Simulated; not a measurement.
Values are calculated unless marked as measured or tabulated.
Species: At18+. Configuration: [Kr] 4d10 4f14 5s2 5p5.

Level of theory: scalar-relativistic Kohn-Sham, RPBE, spin-unpolarised, spherical densities, point nucleus (a radial shooting solver on a logarithmic mesh with Libxc functionals).

Energy parts (eV):
total: -619235.71
kinetic: 708409.51
electron-nucleus: -1525850.68
Hartree: 209009.91
exchange-correlation: -10804.45

Orbitals (lengths in bohr, moments of r in powers of bohr; <r^-3> diverges for s and p1/2; r(max) is where P^2 peaks):
orbital  occ.  eigenvalue (eV)  <r^-3>    r(max)
1s          2        -96347.39       -  0.009290
2s          2        -17792.16       -   0.05429
2p          6        -15185.32   34200   0.04555
3s          2        -4634.181       -    0.1531
3p          6        -3894.701    8055    0.1541
3d         10        -3177.995   954.7    0.1256
4s          2        -1382.080       -    0.3428
4p          6        -1139.110    2039    0.3628
4d         10        -869.3910   217.1    0.3671
4f         14        -574.0774   46.60    0.3249
5s          2        -542.4415       -    0.7158
5p          5        -463.5844   520.7    0.7820
5d          0        -370.5526   51.59    0.8660
6s          0        -290.5085       -     1.336
5f          0        -274.7044   9.811    0.9981
6p          0        -257.6761   204.5     1.455

The highest occupied level is 5p at -463.58 eV. For comparison, the ionisation energy in NIST's Atomic Spectra Database is 481 eV (theoretical). In exact Kohn-Sham theory the highest level is minus the ionisation energy, but local and semilocal functionals leave it too shallow, through self-interaction and a potential that decays too fast; potentials with the right tail come closer. The density falls to 0.001 e/bohr^3 at r = 1.80 bohr. Summed over all electrons, <r^2> = 11.42 bohr^2, which gives a Langevin (diamagnetic) susceptibility term of -9.04 x 10^-6 cm^3/mol.

Beside tabulated values, note that spin-unpolarised runs miss the spin-polarisation part of the exchange energy of open shells, and scalar-relativistic runs lack spin-orbit coupling.

Run time: the calculation behind this needed 0.16 s of wall time on one thread (processor not recorded).
